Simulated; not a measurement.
Exchange energies: the exact (Fock) value of the Kohn-Sham orbitals and density-functional approximations, in hartree. Species: Ca [Ar] 4s2; F2+ [He] 2s2 2p3; Fr+ [Rn]; Si3+ [Ne] 3s1; Bk4+ [Rn] 5f7. Calculated with a radial shooting solver on a logarithmic mesh with Libxc functionals: non-relativistic Kohn-Sham, exchange-only B88, spin-polarised, spherical densities, point nucleus. Every spin shell is full or empty, so the densities are truly spherical. Functionals are evaluated on that one density, not self-consistently.

\begin{tabular}{lrrrrr}
functional & Ca & F2+ & Fr+ & Si3+ & Bk4+ \\ \hline
exact & -35.1725 & -9.18448 & -394.214 & -19.4750 & -469.217 \\
LDA & -32.585 & -8.2431 & -379.61 & -17.834 & -452.77 \\
B88 & -35.181 & -9.1691 & -394.29 & -19.478 & -469.42 \\
PBE & -35.004 & -9.1070 & -392.71 & -19.365 & -467.59 \\
RPBE & -35.169 & -9.2001 & -393.14 & -19.492 & -468.07 \\
PW91 & -35.155 & -9.1419 & -394.22 & -19.445 & -469.33 \\
PW86 & -35.333 & -9.2299 & -392.40 & -19.586 & -467.03 \\
OPTX & -35.229 & -9.1782 & -401.86 & -19.477 & -479.09 \\
WC & -34.676 & -8.9702 & -391.69 & -19.144 & -466.46 \\
SOGGA & -34.019 & -8.7726 & -387.17 & -18.753 & -461.32 \\
G96 & -35.218 & -9.1761 & -395.90 & -19.497 & -471.39 \\
EV93 & -35.490 & -9.4256 & -391.91 & -19.773 & -466.55 \\
revTPSS & -34.981 & -9.1693 & -390.52 & -19.407 & -464.99 \\
Tao-Mo & -35.095 & -9.1977 & -390.78 & -19.467 & -465.28 \\
MVS & -35.098 & -9.1576 & -394.35 & -19.437 & -469.35 \\
\end{tabular}

Cost: 5 timed runs behind this needed 0.07 to 0.26 s of wall time each (median 0.13 s), on one thread (processor not recorded).
